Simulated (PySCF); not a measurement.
Species: C4H10O2Si.
Geometry (GFN2-xTB, Å), atoms numbered from 1 in this order:
```
atom  x, y, z in Å
C1    -2.949   -0.181   -0.019
C2    -1.574   -0.629    0.459
C3    -0.476    0.286   -0.074
C4     0.902   -0.125    0.381
O5     1.154   -1.063    1.087
O6     1.846    0.682   -0.093
Si7    3.464    0.488    0.234
H8    -3.000   -0.195   -1.106
H9    -3.163    0.830    0.321
H10   -3.720   -0.842    0.369
H11   -1.540   -0.628    1.550
H12   -1.379   -1.650    0.129
H13   -0.474    0.294   -1.167
H14   -0.637    1.317    0.253
H15    3.907   -0.802   -0.280
H16    3.680    0.601    1.671
H17    3.950    1.629   -0.530
```

The calculation used PBE0/def2-SVPD in PySCF (dipole) on a GFN2-xTB geometry, gas phase.

Take the most abundant isotopes and a rigid rotor. The values belong to one conformer with, in the numbering `[CH3:1][CH2:2][CH2:3][C:4](=[O:5])[O:6][SiH3:7]`, C1–C2–C3–C4 180°, C2–C3–C4–O5 0°, C3–C4–O6–Si7 180°.

**Question.** What are A, B and C (MHz)?

**Answer.** Ia = 63.10, Ib = 584.56, Ic = 632.42 u·Å²; 505379 MHz·u·Å²/I gives A = 8009, B = 864.5, C = 799.1 MHz.

**Question.** Classify the top.

**Answer.** A near-prolate asymmetric top; Ray's κ = -0.982.

**Question.** What does the inertial defect say?

**Answer.** Not planar: Δ = Ic − Ia − Ib = -15.24 u·Å². For a rigid frame Δ = −2 Σ m c², so Σ m c² = 7.62 u·Å² lies off the ab plane, practically all of it from hydrogen. The atom farthest from that plane is 1.21 Å away.

**Question.** Give the other two planar moments, Paa and Pbb, and the rms extents of the mass along the axes.

**Answer.** Paa = Σ m a² = (Ib + Ic − Ia)/2 = 576.94 and Pbb = Σ m b² = (Ia + Ic − Ib)/2 = 55.48 u·Å². With the mass M = 118.05 u, the rms extents √(P/M) along a, b and c are 2.21, 0.69, 0.25 Å.

**Question.** List the rotational levels J(Ka,Kc) to J = 4 (MHz).

**Answer.** Above 0(0,0):
J = 1: 1(0,1) 1664, 1(1,1) 8808, 1(1,0) 8874
J = 2: 2(0,2) 4991, 2(1,2) 12070, 2(1,1) 12267, 2(2,1) 33701, 2(2,0) 33702
J = 3: 3(0,3) 9980, 3(1,3) 16963, 3(1,2) 17355, 3(2,2) 38692, 3(2,1) 38694, 3(3,1) 74580, 3(3,0) 74580
J = 4: 4(0,4) 16630, 4(1,4) 23486, 4(1,3) 24140, 4(2,3) 45346, 4(2,2) 45353, 4(3,2) 81236, 4(3,1) 81236, 4(4,1) 131478, 4(4,0) 131478

**Question.** Which types of transition are allowed, and where do some lines up to J = 4 fall?

**Answer.** The dipole components are |μa| = 0.17 D, |μb| = 1.72 D, |μc| = 0.00 D; the mirror of this Cs structure is the ab plane, so μc vanishes by symmetry and there are no c-type lines. The squared components, which scale the intensities, stand as 0.01 : 1.00 (a : b). Some of the stronger lines:

```
type  branch         J(Ka,Kc)    MHz  lower level (cm⁻¹)
   b       Q  1(1,0) ← 1(0,1)   7210               0.055
   b       Q  3(1,2) ← 3(0,3)   7376               0.333
   b       Q  4(2,2) ← 4(1,3)  21213               0.805
   b       R  2(2,0) ← 1(1,1)  24893               0.294
   b       R  3(2,1) ← 2(1,2)  26624               0.403
   b       R  4(2,3) ← 3(1,2)  27991               0.579
   b       Q  4(3,1) ← 4(2,2)  35883               1.513
   b       Q  3(3,1) ← 3(2,2)  35888               1.291
   b       Q  4(3,2) ← 4(2,3)  35889               1.513
   b       R  4(3,2) ← 3(2,1)  42541               1.291
```

**Question.** Estimate the classical rotational partition function at 10 K, 50 K and 298.15 K.

**Answer.** Point group Cs, symmetry number σ = 1; q = (√π/σ)·√((kT/h)³/(ABC)), k/h = 20836.6 MHz/K: 2270 at 10 K, 25300 at 50 K, 369000 at 298.15 K.

No frequency check. Constants of a rigid frame at the computed geometry: no zero-point averaging, no centrifugal distortion. A rigid rotor knows nothing of internal rotation, which can split or shift real lines.

Cost: the TDDFT PBE0/def2-SVPD run behind this (17 atoms in its input) took 44 s of wall time on one thread of Arm Neoverse V2, with a peak memory of 0.93 GiB. The host was shared with other jobs, which can slow a run.
